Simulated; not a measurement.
A geometry optimisation was started from the structure below. AlH2F, start shape: trigonal planar.

```xyz
4

Al     0.0344     0.0596     0.0000
H      1.6439     0.0596     0.0000
H     -0.7703     1.4535     0.0000
F     -0.9080    -1.5727     0.0000
```
Charge 0, spin multiplicity 1.

The numbers are results of CAM-B3LYP/def2-TZVP, restricted as run, not measurements.

After 7 energy evaluations the energy has fallen by 14.0 kcal/mol and the intended bonds are there, in a shape that is trigonal planar. The end point (C2v): minimum.

Final distances Al1–H2 1.566 Å, Al1–H3 1.566 Å, Al1–F4 1.648 Å; angles at Al1 117, 117, 126°.

Bonds are judged by distance (1.2 times the sum of covalent radii, 1.32 for bridging hydrogen, 1.5 where pieces are held stiffly; atoms across a flat four-ring of two O, N, S or halogen bridges, and doubly bridged s-block atoms, are not joined).
